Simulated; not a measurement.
Neutral flerovium, 114 electrons, occupied as [Rn] 5f14 6d10 7s2 7p2 (a chosen configuration; the ground configuration is not known).

Method: Dirac Kohn-Sham, PBE, spin-unpolarised, spherical densities, point nucleus; open shells fill j = l - 1/2 first; computed with a radial shooting solver on a logarithmic mesh with Libxc functionals.

Energy parts (hartree):
total: -49961.5778
kinetic: 75267.3782
electron-nucleus: -142137.4889
Hartree: 17642.5902
exchange-correlation: -734.0574

Orbitals (lengths in bohr, moments of r in powers of bohr; r(max) is where P^2 peaks; r(90%) holds 90 % of the orbital's charge):
orbital  occ.  eigenvalue (hartree)    r(max)   <1/r>  r(90%)      <r^2>  small-component weight
1s1/2       2             -7459.142  0.004909   203.5  0.0180  0.0001293                2.20e-01
2s1/2       2             -1530.128   0.03308   54.77  0.0626   0.001835                5.45e-02
2p1/2       2             -1481.425   0.02136   54.23  0.0527   0.001181                5.46e-02
2p3/2       4             -1036.481   0.03385   29.37  0.0713   0.002336                4.03e-02
3s1/2       2             -411.2181   0.09591   18.86   0.153    0.01225                1.91e-02
3p1/2       2             -389.9913   0.08736   18.62   0.146    0.01074                1.90e-02
3p3/2       4             -281.9524    0.1115   12.00   0.180    0.01675                1.48e-02
3d3/2       4             -253.0569   0.08414   11.90   0.159    0.01223                1.47e-02
3d5/2       6             -235.2187   0.08992   10.98   0.167    0.01373                1.38e-02
4s1/2       2             -118.4456    0.2129   7.927   0.317    0.05522                7.46e-03
4p1/2       2             -108.5113    0.2078   7.762   0.315    0.05376                7.34e-03
4p3/2       4             -77.54700    0.2518   5.521   0.377    0.07784                5.71e-03
4d3/2       4             -63.43792    0.2378   5.353   0.373    0.07362                5.47e-03
4d5/2       6             -58.59019    0.2489   5.025   0.389    0.08034                5.15e-03
4f5/2       6             -40.10017    0.2029   4.815   0.370    0.06835                4.79e-03
4f7/2       8             -38.66581    0.2075   4.693   0.377    0.07128                4.66e-03
5s1/2       2             -31.24993    0.4236   3.640   0.613     0.2125                2.85e-03
5p1/2       2             -26.87937    0.4282   3.506   0.628     0.2210                2.73e-03
5p3/2       4             -17.90697    0.5102   2.641   0.750     0.3158                2.06e-03
5d3/2       4             -11.93079    0.5257   2.441   0.804     0.3535                1.82e-03
5d5/2       6             -10.69016    0.5481   2.305   0.840     0.3860                1.69e-03
6s1/2       2              -5.89161    0.8332   1.626    1.24     0.8640                8.77e-04
6p1/2       2              -4.30439    0.8745   1.503    1.33     0.9854                7.71e-04
5f5/2       6              -3.60349    0.5843   1.948   1.000     0.5157                1.26e-03
5f7/2       8              -3.33310    0.5963   1.897    1.02     0.5405                1.21e-03
6p3/2       4              -2.35536     1.067   1.131    1.66      1.528                5.08e-04
6d3/2       4              -0.62148     1.259  0.8707    2.23      2.585                3.07e-04
7s1/2       2              -0.49493     1.892  0.5929    3.20      5.443                1.41e-04
6d5/2       6              -0.46548     1.336  0.8020    2.44      3.040                2.63e-04
7p1/2       2              -0.18052     2.247  0.4587    4.29      9.239                8.16e-05
7p3/2       0              -0.05067     3.292  0.2867    7.01      23.55                2.87e-05

The highest occupied level is 7p1/2 at -4.912 eV. Summed over all electrons, <r^2> = 83.58 bohr^2, which gives a Langevin (diamagnetic) susceptibility term of -66.2 x 10^-6 cm^3/mol.

The calculation behind this took 0.27 s of wall time on one thread (processor not recorded).
